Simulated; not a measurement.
```yaml
crystal:
  periodic: [false, false, false]
  atoms:
    - {symbol: Co, position_ang: [-0.003175, -0.012023, -0.045910]}
    - {symbol: C, position_ang: [-0.019284, 0.008023, 1.785609]}
    - {symbol: O, position_ang: [-0.042864, 0.003005, 2.872934]}
    - {symbol: C, position_ang: [1.685539, 0.030093, -0.659805]}
    - {symbol: O, position_ang: [2.793583, -0.021644, -0.958041]}
    - {symbol: C, position_ang: [-0.783549, 1.490271, -0.560578]}
    - {symbol: O, position_ang: [-1.408455, 2.406899, -0.956072]}
    - {symbol: C, position_ang: [-0.825996, -1.376934, -0.572477]}
    - {symbol: O, position_ang: [-1.360620, -2.385895, -0.960648]}
basis:
  gaussian: {orbitals: 6-31G}
total_charge: -1
hamiltonian: {xc: {name: BLYP}, dispersion: d3bjatm}
scf: {lower_state_search: full}
output: {forces: true}
```

```sh
$ dft run in.yaml --threads 4 --pin off --events-out ev --progress --plain --max-ram 4787MiB
```

Output, abridged:

```
Functional definition: BLYP
1364 factors; their error is unknown
mean field evaluation 1: about -49921.8103 eV, gradient 1.9e2 eV
mean field evaluation 2: about -49488.8643 eV, gradient 5.2e2 eV
mean field evaluation 4: about -49916.5172 eV, gradient 1.7e2 eV
mean field evaluation 8: about -49958.8493 eV, gradient 4.5e0 eV
mean field evaluation 16: about -49916.8404 eV, gradient 1.2e2 eV
mean field evaluation 32: about -49917.5101 eV, gradient 1.6e2 eV
mean field evaluation 64: about -49958.2541 eV, gradient 2.4e1 eV
a density is far from that of the atoms, so the factors are made again for it
1185 factors; integrals over basis functions are off by at most 5.8e-5 eV
mean field -49958.85931640 eV, -1835.9542165467 hartree, gradient 2.3e-5 eV, S^2 0.000000; 0 other end points of the search recorded, 0 dependent functions left out
reference -49958.85972844 eV, -1835.9542316888 hartree; 42, 42 occupied and 59, 59 virtual orbitals, 1185 factors
Total energy: -49959.41922198 eV, -1835.9747926972 hartree
Atom 0 at    -0.003175    -0.012023    -0.045910 Å, force     1.307132     2.104658     1.277805 eV/Å
Atom 1 at    -0.019284     0.008023     1.785609 Å, force     0.596597    -0.057965   -14.663902 eV/Å
Atom 2 at    -0.042864     0.003005     2.872934 Å, force    -0.403179    -0.048494    13.917425 eV/Å
Atom 3 at     1.685539     0.030093    -0.659805 Å, force    -5.526797    -0.177552     1.994876 eV/Å
Atom 4 at     2.793583    -0.021644    -0.958041 Å, force     5.243996    -0.108141    -1.643340 eV/Å
Atom 5 at    -0.783549     1.490271    -0.560578 Å, force     0.900748    -2.071103     0.669662 eV/Å
Atom 6 at    -1.408455     2.406899    -0.956072 Å, force    -1.198050     2.048943    -0.811073 eV/Å
Atom 7 at    -0.825996    -1.376934    -0.572477 Å, force    -0.620481    -1.300284    -0.611290 eV/Å
Atom 8 at    -1.360620    -2.385895    -0.960648 Å, force    -0.299966    -0.390063    -0.130163 eV/Å
Dipole moment:     0.126892     0.134925     0.247715 e Å
```

Hardware: 4 threads of Arm Neoverse V1 on a shared host. Wall time 5.5 s.

The 6-31G sets use Cartesian d functions. The highest occupied level of an anion often lies above zero with these methods, and sets without diffuse functions describe the outer electron poorly. The restricted singlet is unstable towards broken spin symmetry in Hartree–Fock (as tested in another run); at RKS BLYP-D3(BJ)-ATM/6-31G this wasn't settled.

The dipole of an ion depends on the origin.
